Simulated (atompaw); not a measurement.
Rb: PAW (atompaw) pseudisation with PBE, scalar-relativistic reference atom.

Input for atompaw 4.2.0.5:

```
Rb 37
GGA-PBE scalarrelativistic loggrid 1500 logderivrange -2 5 176
5 5 4 0 0 0
5 0 0.5
5 1 0
4 2 0
0 0 0
c
c
c
c
v
c
c
c
v
c
v
3
3.00 2.80 2.05 1.90
y
0.1
n
y
2.15
n
y
0.5
n
y
-0.2
n
modrrkj vanderbiltortho sinc
4 0.5 troulliermartins
3.00
3.00
3.00
3.00
3.00
3.00
3.00
PWSCFOUT
UPFDX 0.0125d0 UPFXMIN -7.d0 UPFZMESH 37.d0
END
```

Command:

```bash
atompaw < Rb.input > Rb.log
```

Resulting log (summary file):

```
[... start of the log left out ...]
 PAW parameters:
       lmax =            3
         rc =    3.0189097798749014
        irc =         1115
   rc_shape =    2.8201658468882842
    rc_vloc =    2.0581911194652536
    rc_core =    1.9063912569511665
   Vloc: Norm-conserving Troullier-Martins with l= 4;e=   5.0000E-01
   Projector type: modified RKKJ projectors + Vanderbilt ortho.
   Sinc^2 compensation charge shape zeroed at   2.8202E+00

 Number of basis functions     7
 No.   n  nodes  l      Energy         Cp coeff         Occ
  1    5    4    0   -0.3028901E+00 -0.2830756E+02  0.5000000E+00
  2  999    5    0    0.1000000E+00 -0.1365848E+01  0.0000000E+00
  3    5    3    1   -0.1652074E+00 -0.1297335E+04  0.0000000E+00
  4  999    4    1    0.2150000E+01 -0.2047030E+01  0.0000000E+00
  5    4    1    2   -0.1210216E+00 -0.1728258E+02  0.0000000E+00
  6  999    2    2    0.5000000E+00 -0.2820119E-02  0.0000000E+00
  7  999    0    3   -0.2000000E+00  0.1491835E+03  0.0000000E+00

 Eigenvalues of overlap operator (in the basis of projectors):
    1       -1.39521269E+00
    2       -6.51295572E-01
    3        1.70185332E-01
    4        9.10408576E+00
    5        1.23379758E+02
    6        7.51497078E+03
    7        2.40250017E+08

The overlap operator has at least one negative eigenvalue!
It might be not positive definite...
Program is stopping.
This probably means that your projectors are too similar
or that your PAW basis is incomplete.
Advice: try to change your input parameters (f.i. : reference energies).
```

The run stopped because the overlap operator built from these waves and projectors is not positive definite.

The run took about 4 s on one core of a shared server CPU.
